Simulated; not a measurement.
`[F][GeH2][SH]` + `C[SiH3]` → `C[SiH2][GeH2][F]` + H₂S  (formal exchange of groups at a Ge–S bond)

Isolated molecules relaxed with PBE0-D4/def2-TZVP; ΔE leaves out vibrations. CBS: MP2 limit from def2 TZ/QZ plus the TZ coupled-cluster correction, frozen cores. This one scheme is used for every species. Functionals use def2-TZVPP. HSE06 is defined as in plane-wave codes. For Ge outer-core shells are correlated without core-valence functions, which leaves a few kJ/mol of doubt a bond. Scalar relativity is left out up to krypton. One conformer a species, not always the lowest.

**Question.** Is it downhill or uphill in electronic energy at CCSD(T)/CBS, and by how much? (An estimate is asked.)

**Answer.** Computed: Uphill: ΔE = +9.3 kcal/mol.

**Question.** What do these levels give: LDA (SPW92), r2SCAN-D4, B97M-V, HSE06-D4, CAM-B3LYP-D4, SCS-MP2/def2-QZVPP? (An estimate is asked.)

**Answer.** Computed: LDA (SPW92) 7.9, r2SCAN-D4 9.5, B97M-V 9.8, HSE06-D4 8.5, CAM-B3LYP-D4 9.3, SCS-MP2/def2-QZVPP 11.1 kcal/mol.

Largest T1 diagnostic among the species: 0.012.

At CCSD(T), def2-SVP lies +1.2 kcal/mol from the extrapolated value and def2-TZVPP +0.4 kcal/mol. In def2-TZVPP, CCSD(T) changes the Hartree–Fock value by −2.7 kcal/mol (the triples alone add +0.0 kcal/mol) and MP2 changes it by −1.3 kcal/mol. Leaving LDA and LC-ωPBE aside and taking each functional with its dispersion term where it has one, the values, not all of them listed here, spread over 2.5 kcal/mol, from PBE-D4 to B2PLYP.

Wall times of runs on species here (3 to 11 atoms): CCSD(T)/def2-SVP single point (4 runs), 0.15 to 7.5 s each on 2 to 4 threads; B3LYP-D4/def2-TZVPP single point (4 runs), 0.25 to 4.3 s each on 2 to 4 threads; CCSD(T)/def2-QZVPP single point, 8 s on 2 threads; PBE0-D4/def2-TZVP vibrational analysis (4 runs), 2.9 s to 2.4 min each on 2 to 4 threads. The processor was Arm Neoverse V2 (where recorded). Some hosts were shared, and the program was a development build.
